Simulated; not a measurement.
Reactions of `F[SiH2]OC[SeH]`.

Computed with an electronic-structure code on PBE0-D4/def2-TZVP structures; ΔE is electronic, products minus reactants. CBS: MP2 limit from def2 TZ/QZ plus the TZ coupled-cluster correction, frozen cores. This one scheme is used for every species. DFT in def2-TZVPP. B3LYP here is the variant with VWN-RPA as its local correlation; programs differ in this. Elements past krypton have def2 core potentials. For Se, Sn outer-core shells are correlated without core-valence functions, which leaves a few kJ/mol of doubt a bond. Scalar relativity is left out up to krypton. Each species was taken in one conformer, which may not be the lowest.

| reaction | HF/CBS(def2) (kJ/mol) | B3LYP-D4 (kJ/mol) | MP2/CBS(def2) (kJ/mol) | r2SCAN-D4 (kJ/mol) |
| --- | --- | --- | --- | --- |
| `F[SiH2]OC[SeH]` + `CCO` → `CC(O)[SeH]` + `CO[SiH2]F` | 4 | 7 | 1 | 6 |
| `F[SiH2]OC[SeH]` + H₂O → `OCO[SiH2]F` + H₂Se | -13 | 9 | 24 | 7 |
| `F[SiH2]OC[SeH]` + `[SnH4]` → `[SeH][SnH3]` + `CO[SiH2]F` | -135 | -114 | -126 | -114 |
| `F[SiH2]OC[SeH]` + `C[O][SnH]([Cl])[Cl]` → `C[O][Sn]([Cl])([Cl])[SeH]` + `CO[SiH2]F` | -126 | -119 | -128 | -117 |
| `F[SiH2]OC[SeH]` + `CC#C[SiH2]Cl` → `F[SiH2]C#C[SiH2]Cl` + `COC[SeH]` | 144 | 139 | 144 | 140 |

(1) Give the CCSD(T)/CBS values in the same order. (An estimate is asked.)

Largest T1 diagnostic: 0.013, for `[SnH4]`.

## Answers

(1) Computed: 3, 16, -122, -122, 138 kJ/mol.

Wall times of runs on species here: CCSD(T)/def2-TZVPP single point (14 runs), 0.3 s to 5.2 min each. They ran on 2 to 4 threads of various AMD EPYC, Arm Neoverse and Intel Xeon processors (where recorded), plus one NVIDIA H100 GPU for one of the runs. Some shared hosts and GPUs; development build.
